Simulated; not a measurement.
Reactions of `F[SiH2][O][ZnH]`.

Gas-phase electronic energies from the program, PBE0-D4/def2-TZVP geometries. CCSD(T)/CBS adds triple-zeta CCSD(T) − MP2 to the extrapolated MP2 energy (def2 sets, frozen cores). This one scheme is used for every species, atoms too. Functionals use def2-TZVPP. B3LYP here is the variant with VWN-RPA as its local correlation; programs differ in this. Open shells (•) are unrestricted, without spin–orbit coupling. Spin–orbit coupling would lower the free atoms: a little for F, O, Si. Bonds to Br, Zn are less sure, by a few kJ/mol each and by 10 to 20 or more in all where they break to atoms, as the def2 sets lack core-valence functions. Scalar relativity is left out up to krypton. One conformer a species, not always the lowest.

```json
{"reaction": "`F[SiH2][O][ZnH]` + CH₄ → `C[SiH2][O][ZnH]` + H–F", "CCSD(T)/CBS(def2) (kJ/mol)": "?"}
{"reaction": "`F[SiH2][O][ZnH]` + `CO[SiH3]` → `[SiH3]O[CH2][ZnH]` + `O[SiH2]F`", "CCSD(T)/CBS(def2) (kJ/mol)": "120"}
{"reaction": "`F[SiH2][O][ZnH]` + fluoromethane → `F[CH2][ZnH]` + `O[SiH2]F`", "CCSD(T)/CBS(def2) (kJ/mol)": "124"}
{"reaction": "`F[SiH2][O][ZnH]` + `OCF` → `FC[O][ZnH]` + `O[SiH2]F`", "CCSD(T)/CBS(def2) (kJ/mol)": "19"}
{"reaction": "`F[SiH2][O][ZnH]` + NH₃ → `[NH2][ZnH]` + `O[SiH2]F`", "CCSD(T)/CBS(def2) (kJ/mol)": "66"}
{"reaction": "`F[SiH2][O][ZnH]` + `BNC` → `B[N](C)[ZnH]` + `O[SiH2]F`", "CCSD(T)/CBS(def2) (kJ/mol)": "65"}
{"reaction": "`F[SiH2][O][ZnH]` + H₂ → `[SiH3][O][ZnH]` + H–F", "CCSD(T)/CBS(def2) (kJ/mol)": "?"}
{"reaction": "`F[SiH2][O][ZnH]` + HBr → `[ZnH][O][SiH2]Br` + H–F", "CCSD(T)/CBS(def2) (kJ/mol)": "41"}
{"reaction": "`F[SiH2][O][ZnH]` + silanol → `[SiH3][O][ZnH]` + `O[SiH2]F`", "CCSD(T)/CBS(def2) (kJ/mol)": "7"}
{"reaction": "`F[SiH2][O][ZnH]` → F• + 3 H• + O• + Si• + Zn (atom)", "CCSD(T)/CBS(def2) (kJ/mol)": "?"}
```

Problem. Fill in the missing values. (An estimate is asked.)

Solution. The program gave: `F[SiH2][O][ZnH]` + CH₄ → `C[SiH2][O][ZnH]` + H–F: +162.4 kJ/mol; `F[SiH2][O][ZnH]` + H₂ → `[SiH3][O][ZnH]` + H–F: +142.7 kJ/mol; `F[SiH2][O][ZnH]` → F• + 3 H• + O• + Si• + Zn (atom): +2263.4 kJ/mol.

Largest T1 diagnostic: 0.017, for Zn (atom).

Wall-clock times of runs on species here (2 to 10 atoms): PBE0-D4/def2-TZVPP single point (20 runs), 0.05 to 4.6 s each on 2 to 4 threads; CCSD(T)/def2-TZVPP single point (11 runs), 0.1 to 40 s each on 2 to 4 threads; PBE0-D4/def2-TZVP relaxation (20 runs), 0.15 to 55 s each on 2 to 4 threads, plus one NVIDIA H100 GPU for one of the runs; PBE0-D4/def2-TZVP vibrational analysis (18 runs), 0.15 s to 2.3 min each on 2 to 4 threads, plus one NVIDIA H100 GPU for one of the runs. They ran on various AMD EPYC, Arm Neoverse and Intel Xeon processors (where recorded). Some hosts and some GPUs were shared, so the times are rough. The program was a development build.
